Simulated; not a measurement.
Reactions of CH7BSi2 (`BC1[SiH2][SiH2]1`).

Calculated with an electronic-structure code (gas phase, PBE0-D4/def2-TZVP geometries, no zero-point term in ΔE). CBS: MP2 limit from def2 TZ/QZ plus the TZ coupled-cluster correction, frozen cores. This one scheme is used for every species, atoms too. Functionals use def2-TZVPP. B3LYP here is the variant with VWN-RPA as its local correlation; programs differ in this. No spin–orbit coupling; open shells (•) take unrestricted orbitals. Spin–orbit coupling would lower the free atoms: a little for B, C, Si. For Br outer-core shells are correlated without core-valence functions, so the limit isn't a true one: a few kJ/mol of doubt a bond, and 10 to 20 or more in all where bonds break to atoms. Scalar relativity is left out up to krypton. Each species was taken in one conformer, which may not be the lowest.

| reaction | MP2/CBS(def2) (eV) | B3LYP-D4 (eV) | PBE-D4 (eV) | CCSD(T)/CBS(def2) (eV) |
| --- | --- | --- | --- | --- |
| `BC1[SiH2][SiH2]1` + `BC` → `CBC1[SiH2][SiH2]1` + BH₃ | 0.04 | 0.06 | 0.12 | 0.04 |
| `BC1[SiH2][SiH2]1` → B• + C• + 7 H• + 2 Si• | 37.74 | 37.66 | 37.88 | 37.58 |
| `BC1[SiH2][SiH2]1` + `C[SiH2]N[SiH3]` → `BN([SiH3])[SiH2]C` + `C1[SiH2][SiH2]1` | -0.68 | -0.76 | -0.68 | -0.71 |
| `BC1[SiH2][SiH2]1` + `C=CCN` → `BNCC=C` + `C1[SiH2][SiH2]1` | -1.04 | -1.15 | -1.08 | -1.07 |
| `BC1[SiH2][SiH2]1` + CH₃SH → `BSC` + `C1[SiH2][SiH2]1` | -0.47 | -0.54 | -0.54 | -0.49 |
| `BC1[SiH2][SiH2]1` + `N=C=O` → `BN=C=O` + `C1[SiH2][SiH2]1` | -0.50 | -0.63 | -0.51 | -0.52 |
| `BC1[SiH2][SiH2]1` + HCl → `BCl` + `C1[SiH2][SiH2]1` | -0.34 | -0.41 | -0.34 | -0.36 |
| `BC1[SiH2][SiH2]1` + CH₃SH → `CSC1[SiH2][SiH2]1` + BH₃ | 0.98 | 1.01 | 1.10 | 1.02 |
| `BC1[SiH2][SiH2]1` + `OC[SiH2]Br` → `BOC[SiH2]Br` + `C1[SiH2][SiH2]1` | -0.86 | -0.99 | -0.84 | -0.91 |

Largest T1 diagnostic: 0.018, for `N=C=O`.

Wall-clock times of runs on species here (2 to 15 atoms): PBE-D4/def2-TZVPP single point (18 runs), 0.25 to 4.2 s each on 2 to 4 threads, plus one NVIDIA H100 GPU for one of the runs; PBE0-D4/def2-TZVP vibrational analysis (16 runs), 1.5 s to 3.6 min each on 2 to 4 threads, plus one NVIDIA H100 GPU for one of the runs. They ran on various AMD EPYC, Arm Neoverse and Intel Xeon processors (where recorded). Some hosts and some GPUs were shared with other jobs. The program was a development build.
